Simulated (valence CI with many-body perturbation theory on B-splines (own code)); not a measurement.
**Ts¹⁰³⁺: electric-dipole lines**

Computed by valence CI with perturbative core correlation (CI+MBPT): four valence electrons over a frozen Dirac-Fock core [Ne], radial functions for each j: 11 s, 11 p, 10 d, 8 f, 5 g, 2 h, with the one-electron correlation potential Σ1 (screened to all orders), the two-electron term Σ2, the three-electron term Σ3, Breit, model QED; selected single and double excitations, second order for the rest, scaled by the run's own slope (own B-spline code, finite nucleus).

No measured spectrum was set against this ion. As an estimate, large intervals hold to a few tenths of a per cent, small ones and those within an open d or f shell to about a per cent. Among the levels kept, up to 930 cm⁻¹ of a level comes from second order outside the variational space, and about a tenth of that is noise between levels of different J, which matters for small intervals. The start configuration was taken from a lighter ion of the sequence.

Lines 1 to 50 of 560 in falling wavelength, among levels below 104770 × 10³ cm⁻¹, chosen from the strongest by gf and those to the six lowest levels. Wavelengths and rates use the calculated energies. Electric multipoles are in the length gauge, E1 and E2 with the static RPA response of the core. Weak lines are less certain than strong ones. Lines between different terms over intervals too small for the method are left out, as are lines whose strength nearly cancels. The highest levels of a list are the least certain.

Levels are named by their leading jj configuration (3d3/2^4 stands for four electrons in 3d with j = 3/2), which in mixed levels can hold well under half, so a name can repeat and another be missing. Letters in brackets count levels of one name in rising energy.

| λ vac (Å) | Upper | Lower | A (s⁻¹) | S (a.u.) |
| --- | --- | --- | --- | --- |
| 57.12 | (3s^2 3p1/2 4f7/2) J=3 | (3s^2 3p1/2 4d5/2) J=2 | 8.49e+10 | 5.46e-02 |
| 56.71 | (3s 3p1/2^2 4f7/2) J=4 | (3s 3p1/2^2 4d5/2) J=3 | 1.14e+11 | 9.23e-02 |
| 55.41 | (3s^2 3p1/2 4f7/2) J=4 | (3s^2 3p1/2 4d5/2) J=3 | 1.13e+11 | 8.51e-02 |
| 55.00 | (3s 3p1/2^2 4f7/2) J=3 | (3s 3p1/2^2 4d5/2) J=2 | 1.14e+11 | 6.55e-02 |
| 40.70 | (3s 3p1/2 3p3/2 3d5/2) J=5 | (3s^2 3p3/2 3d5/2) J=4 | 4.04e+10 | 1.48e-02 |
| 40.44 | (3s 3p1/2 3d5/2^2) J=5 | (3s^2 3d5/2^2) J=4 | 5.03e+10 | 1.81e-02 |
| 38.99 | (3s 3p1/2^2 3p3/2) J=2 | (3s^2 3p1/2 3p3/2) J=2 | 3.08e+10 | 4.51e-03 |
| 38.97 | (3s 3p1/2^2 4f5/2) J=3 | (3s^2 3p1/2 4f5/2) J=2 | 9.88e+10 | 2.02e-02 |
| 37.94 | (3s 3p1/2^2 4d5/2) J=3 | (3s^2 3p1/2 4d5/2) J=2 | 1.53e+11 | 2.88e-02 |
| 37.51 | (3s 3p1/2^2 3p3/2) J=2 | (3s^2 3p1/2 3p3/2) J=1 | 4.05e+10 | 5.27e-03 |
| 37.37 | (3s 3p1/2^2 3d5/2) J=3 | (3s^2 3p1/2 3d5/2) J=2 | 5.86e+10 | 1.06e-02 |
| 37.09 | (3s 3p1/2^2 4f7/2) J=3 | (3s^2 3p1/2 4f7/2) J=4 | 7.64e+10 | 1.35e-02 |
| 36.31 | (3s 3p1/2^2 3d3/2) J=1 | (3s^2 3p1/2 3d3/2) J=2 | 7.99e+10 | 5.66e-03 |
| 35.79 | (3p1/2^2 3d5/2^2) J=4 | (3s 3p1/2 3d5/2^2) J=3 [b] | 8.08e+10 | 1.65e-02 |
| 35.55 | (3p1/2^2 3d5/2^2) J=4 | (3s 3p1/2 3d5/2^2) J=4 [b] | 7.03e+10 | 1.40e-02 |
| 34.77 | (3s 3p1/2^2 3d3/2) J=2 | (3s^2 3p1/2 3d3/2) J=2 | 6.75e+10 | 7.00e-03 |
| 34.74 | (3p1/2^2 3d5/2^2) J=2 | (3s 3p1/2 3d5/2^2) J=2 [b] | 9.48e+10 | 9.81e-03 |
| 34.73 | (3p1/2^2 3d3/2 3d5/2) J=3 | (3s 3p1/2 3d3/2 3d5/2) J=3 [b] | 6.84e+10 | 9.90e-03 |
| 34.48 | (3s 3p1/2^2 3p3/2) J=1 | (3s^2 3p1/2 3p3/2) J=2 | 9.46e+10 | 5.74e-03 |
| 34.20 | (3s 3p1/2^2 3d3/2) J=1 | (3s 3p1/2^2 3p3/2) J=1 | 3.78e+10 | 2.24e-03 |
| 33.32 | (3s 3p1/2^2 3p3/2) J=1 | (3s^2 3p1/2 3p3/2) J=1 | 3.76e+10 | 2.06e-03 |
| 33.06 | (3p1/2^2 3d5/2^2) J=2 | (3s 3p1/2 3d5/2^2) J=3 [a] | 1.53e+11 | 1.37e-02 |
| 33.02 | (3p1/2^2 3d3/2 3d5/2) J=4 | (3s 3p1/2 3d3/2 3d5/2) J=4 [b] | 6.13e+10 | 9.81e-03 |
| 32.84 | (3s 3p1/2^2 3d3/2) J=2 | (3s 3p1/2^2 3p3/2) J=1 | 2.30e+10 | 2.01e-03 |
| 32.79 | (3s 3p1/2^2 4f5/2) J=2 | (3s 3p1/2^2 4d3/2) J=1 | 4.63e+11 | 4.03e-02 |
| 32.62 | (3s^2 3p1/2 4f5/2) J=3 | (3s^2 3p1/2 4d3/2) J=2 | 5.07e+11 | 6.08e-02 |
| 32.61 | (3p1/2 3p3/2^2 3d3/2) J=3 [b] | (3s 3p3/2^2 3d3/2) J=4 | 1.26e+11 | 1.50e-02 |
| 32.57 | (3s^2 3p1/2 3d3/2) J=2 | (3s^2 3p1/2 3p3/2) J=2 | 3.10e+10 | 2.65e-03 |
| 32.46 | (3p1/2^2 3p3/2 3d5/2) J=2 | (3s 3p1/2 3p3/2 3d5/2) J=3 [b] | 1.19e+11 | 1.00e-02 |
| 32.44 | (3p1/2^2 3d5/2^2) J=4 | (3s 3p1/2 3d5/2^2) J=5 | 1.44e+11 | 2.18e-02 |
| 32.33 | (3p1/2^2 3d3/2 3d5/2) J=4 | (3s 3p1/2 3d3/2 3d5/2) J=5 | 1.45e+11 | 2.18e-02 |
| 32.28 | (3s 3p1/2^2 4f5/2) J=3 | (3s 3p1/2^2 4d3/2) J=2 | 4.34e+11 | 5.05e-02 |
| 32.26 | (3p1/2^2 3p3/2 3d5/2) J=4 | (3s 3p1/2 3p3/2 3d5/2) J=5 | 1.04e+11 | 1.54e-02 |
| 32.15 | (3p1/2^2 3p3/2^2) J=2 | (3s 3p1/2 3p3/2^2) J=3 | 1.61e+11 | 1.32e-02 |
| 32.13 | (3p1/2^2 3d3/2^2) J=2 | (3p1/2^2 3p3/2 3d3/2) J=3 | 1.30e+11 | 1.06e-02 |
| 32.03 | (3p1/2^2 3p3/2 3d3/2) J=3 | (3s 3p1/2 3p3/2 3d3/2) J=4 | 1.45e+11 | 1.65e-02 |
| 31.91 | (3s^2 3p1/2 4f5/2) J=2 | (3s^2 3p1/2 4d3/2) J=1 | 5.56e+11 | 4.46e-02 |
| 31.64 | (3p1/2^2 3d3/2 3d5/2) J=3 | (3s 3p1/2 3d3/2 3d5/2) J=4 [a] | 1.36e+11 | 1.49e-02 |
| 30.68 | (3s 3p1/2^2 3d3/2) J=1 | (3s 3p1/2^2 3p3/2) J=2 | 1.55e+10 | 6.62e-04 |
| 29.57 | (3s 3p1/2^2 3d3/2) J=2 | (3s 3p1/2^2 3p3/2) J=2 | 2.51e+10 | 1.60e-03 |
| 28.20 | (3s 3p1/2^2 4d5/2) J=2 | (3s 3p1/2^2 4p3/2) J=1 | 1.19e+12 | 6.57e-02 |
| 27.93 | (3s^2 3p1/2 4d5/2) J=3 | (3s^2 3p1/2 4p3/2) J=2 | 1.32e+12 | 9.91e-02 |
| 27.74 | (3s^2 3p1/2 4d5/2) J=2 | (3s^2 3p1/2 4p3/2) J=2 | 1.77e+11 | 9.31e-03 |
| 27.67 | (3s^2 3p1/2 4d5/2) J=2 | (3s^2 3p1/2 4p3/2) J=1 | 1.33e+12 | 6.95e-02 |
| 27.59 | (3s 3p1/2^2 4d5/2) J=3 | (3s 3p1/2^2 4p3/2) J=2 | 1.18e+12 | 8.54e-02 |
| 27.43 | (3s 3p1/2^2 4d5/2) J=2 | (3s 3p1/2^2 4p3/2) J=2 | 1.69e+11 | 8.60e-03 |
| 25.93 | (3s^2 3p1/2 3d3/2) J=1 | (3s^2 3p1/2 3p3/2) J=2 | 1.48e+10 | 3.82e-04 |
| 25.26 | (3s^2 3p1/2 3d3/2) J=1 | (3s^2 3p1/2 3p3/2) J=1 | 7.85e+09 | 1.87e-04 |
| 12.77 | (3p1/2^2 3d5/2^2) J=4 | (3s 3p1/2 3d3/2 3d5/2) J=3 [d] | 3.98e+11 | 3.69e-03 |
| 12.61 | (3s 3p1/2 3d5/2^2) J=4 [b] | (3s^2 3d3/2 3d5/2) J=3 | 8.19e+11 | 7.30e-03 |

The calculation behind this took 2.3 min of wall time on one thread of Intel Xeon Platinum 8488C (Sapphire Rapids). The host was shared with other jobs.
